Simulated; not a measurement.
Reactions of `NC1N[SiH2]1`.

Isolated molecules relaxed with PBE0-D4/def2-TZVP; ΔE leaves out vibrations. CCSD(T)/CBS adds triple-zeta CCSD(T) − MP2 to the extrapolated MP2 energy (def2 sets, frozen cores). This one scheme is used for every species, atoms too. DFT in def2-TZVPP. No spin–orbit coupling; open shells (•) take unrestricted orbitals. Spin–orbit coupling would lower the free atoms: a little for C, Si. Each species was taken in one conformer, which may not be the lowest.

```json
{"reaction": "`NC1N[SiH2]1` → `N=C[SiH2]N`", "B97M-V (kcal/mol)": "-25.6", "ωB97M-V (kcal/mol)": "-26.1", "PBE-D4 (kcal/mol)": "-22.4", "B2PLYP (kcal/mol)": "-28.2"}
{"reaction": "`NC1N[SiH2]1` → `N[SiH]1CN1`", "B97M-V (kcal/mol)": "-29.5", "ωB97M-V (kcal/mol)": "-29.3", "PBE-D4 (kcal/mol)": "-25.9", "B2PLYP (kcal/mol)": "-29.3"}
{"reaction": "`NC1N[SiH2]1` → C• + 6 H• + 2 N• + Si•", "B97M-V (kcal/mol)": "816.2", "ωB97M-V (kcal/mol)": "820.4", "PBE-D4 (kcal/mol)": "836.2", "B2PLYP (kcal/mol)": "806.3"}
{"reaction": "`NC1N[SiH2]1` + H₂ → `C1N[SiH2]1` + NH₃", "B97M-V (kcal/mol)": "-19.7", "ωB97M-V (kcal/mol)": "-18.5", "PBE-D4 (kcal/mol)": "-16.6", "B2PLYP (kcal/mol)": "-19.3"}
{"reaction": "`NC1N[SiH2]1` + H₂O → `OC1N[SiH2]1` + NH₃", "B97M-V (kcal/mol)": "2.8", "ωB97M-V (kcal/mol)": "3.4", "PBE-D4 (kcal/mol)": "3.6", "B2PLYP (kcal/mol)": "3.5"}
{"reaction": "`NC1N[SiH2]1` → `C=N[SiH2]N`", "B97M-V (kcal/mol)": "-39.3", "ωB97M-V (kcal/mol)": "-39.3", "PBE-D4 (kcal/mol)": "-34.1", "B2PLYP (kcal/mol)": "-42.0"}
{"reaction": "`NC1N[SiH2]1` → `N=C(N)[SiH3]`", "B97M-V (kcal/mol)": "-13.8", "ωB97M-V (kcal/mol)": "-13.4", "PBE-D4 (kcal/mol)": "-13.9", "B2PLYP (kcal/mol)": "-15.8"}
```

(1) Give the CCSD(T)/CBS values in the same order. (Estimate.)

Largest T1 diagnostic: 0.014, for `N=C(N)[SiH3]`.

Answers

(1) Computed: -27.5, -29.5, 814.6, -19.0, 4.8, -40.6, -13.4 kcal/mol.

Wall-clock times of runs on species here (2 to 10 atoms): PBE0-D4/def2-TZVPP single point (10 runs), 0.05 to 6 s each; PBE-D4/def2-TZVPP single point (10 runs), 0.1 to 5.5 s each; B97M-V/def2-TZVPP single point (10 runs), 0.15 to 16 s each; PBE0-D4/def2-TZVP relaxation (10 runs), 0.15 to 66 s each; CCSD(T)/def2-TZVPP single point (10 runs), 0.1 s to 2.7 min each; PBE0-D4/def2-TZVP vibrational analysis (10 runs), 0.15 s to 4.4 min each. They ran on 2 threads of various AMD EPYC, Arm Neoverse and Intel Xeon processors (where recorded). Some hosts were shared, and the program was a development build.
